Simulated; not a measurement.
Computed with an electronic-structure code on PBE0-D4/def2-TZVP structures; ΔE is electronic, products minus reactants. CCSD(T)/CBS adds triple-zeta CCSD(T) − MP2 to the extrapolated MP2 energy (def2 sets, frozen cores). This one scheme is used for every species. Functionals use def2-TZVPP. B3LYP here is the variant with VWN-RPA as its local correlation; programs differ in this. HSE06 is defined as in plane-wave codes. For Ga outer-core shells are correlated without core-valence functions, which leaves a few kJ/mol of doubt a bond. Scalar relativity is left out up to krypton.

Consider the substitution at a C–Ga bond: `C#[C][Ga]([Cl])[Cl]` + H–F → `C#CF` + `[Cl][GaH][Cl]`.

```csv
level,ΔE (kJ/mol),difference from CCSD(T)/CBS
LDA (SPW92),130.5,-50.0
PBE-D4,145.0,-35.5
revPBE-D4,149.4,-31.1
BLYP-D4,148.6,-31.9
B97M-V,145.7,-34.8
PBE0-D4,153.6,-26.9
B3LYP-D4,154.1,-26.4
r2SCANh-D4,156.7,-23.8
r2SCAN0-D4,159.5,-21.0
HSE06-D4,153.7,-26.8
BHLYP-D4,161.9,-18.6
ωB97X-V,153.4,-27.1
ωB97M-V,156.8,-23.7
B2PLYP,163.6,-16.9
PBE-QIDH,169.4,-11.1
PBE,140.5,-40.0
revPBE,142.1,-38.4
BLYP,139.9,-40.6
r2SCAN,153.2,-27.3
PBE0,149.4,-31.1
B3LYP,146.7,-33.8
r2SCANh,155.2,-25.3
r2SCAN0,157.9,-22.6
BHLYP,154.6,-25.9
CAM-B3LYP,146.4,-34.1
LC-ωPBE,148.7,-31.8
RPA@PBE/def2-TZVPP,172.1,-8.4
MP2/def2-SVP,160.8,-19.7
CCSD/def2-SVP,150.0,-30.5
CCSD(T)/def2-SVP,150.6,-29.9
HF/def2-TZVPP,160.3,-20.2
MP2/def2-TZVPP,190.8,10.3
SCS-MP2/def2-TZVPP,182.7,2.2
CCSD/def2-TZVPP,176.0,-4.5
CCSD(T)/def2-TZVPP,178.3,-2.2
HF/def2-QZVPP,159.4,-21.1
MP2/def2-QZVPP,191.8,11.3
SCS-MP2/def2-QZVPP,183.8,3.3
MP2/CBS(def2),193.0,12.5
CCSD/CBS(def2),178.2,-2.3
CCSD(T)/CBS,180.5,0
```

Largest T1 diagnostic among the species: 0.013.

In def2-TZVPP, CCSD(T) changes the Hartree–Fock value by +17.9 kJ/mol (the triples alone add +2.3 kJ/mol) and MP2 changes it by +30.5 kJ/mol. From BLYP to BHLYP (50 % exact exchange), in def2-TZVPP and without D4, ΔE moves by +14.7 kJ/mol. At CCSD(T), def2-SVP lies −29.9 kJ/mol from the extrapolated value and def2-TZVPP −2.2 kJ/mol.

CCSD(T)/CBS has its own doubt, a few kJ/mol and more with outer-core shells, so smaller differences from it don't rank the levels.

Wall-clock times of runs on species here (2 to 6 atoms): revPBE-D4/def2-TZVPP single point (4 runs), 0.15 to 2 s each; LC-wPBE/def2-TZVPP single point (2 runs), 1.8 to 4.1 s each; wB97M-V/def2-TZVPP single point (4 runs), 0.55 to 14 s each; PBE0-D4/def2-TZVP vibrational analysis (4 runs), 1.2 to 73 s each. They ran on 2 to 4 threads of AMD EPYC 7R13 or Arm Neoverse V2 (where recorded). Some hosts were shared, so the times are rough. The program was a development build.
